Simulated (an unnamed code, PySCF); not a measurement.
Reaction R1 + R2 → P1, each structure at its B3LYP-D3(BJ)/def2-TZVP stationary point, reached from a drawn start (curvature not checked).
R1: Cl4Ti (SMILES [Cl][Ti]([Cl])([Cl])[Cl]), charge 0, multiplicity 1.
R2: NH3 (SMILES N), charge 0, multiplicity 1.
P1, Cl4H3NTi (SMILES N.[Cl][Ti]([Cl])([Cl])[Cl]) (charge 0, multiplicity 1):
```xyz
9

Ti    -0.587     0.575    -0.573
Cl     0.632     2.193     0.346
Cl     0.335    -0.640    -2.192
Cl    -1.883     1.845    -1.838
Cl    -2.183    -0.362     0.661
N      0.765    -0.749     0.747
H      0.526    -1.729     0.630
H      1.740    -0.625     0.495
H      0.653    -0.507     1.726
```

P less R. No zero-point or thermal terms; no spin–orbit coupling. One arrangement of each flexible species, with no search for the lowest. No counterpoise correction.

Cores are frozen in the correlated methods.

Codes used: the unnamed code with Gaussian orbitals; PySCF for the D3/D4 terms. Each number belongs to the level named beside it.

**Question.** Give the reaction energy at the level SVWN5/def2-TZVPPD.

**Answer.** -23.2 kcal/mol

**Question.** What is the computed reaction energy (B2PLYP-D4/def2-TZVPPD)?

**Answer.** -16.7 kcal/mol

**Question.** Predict the reaction energy from B3LYP-D4/def2-TZVPPD.

**Answer.** -16.9 kcal/mol
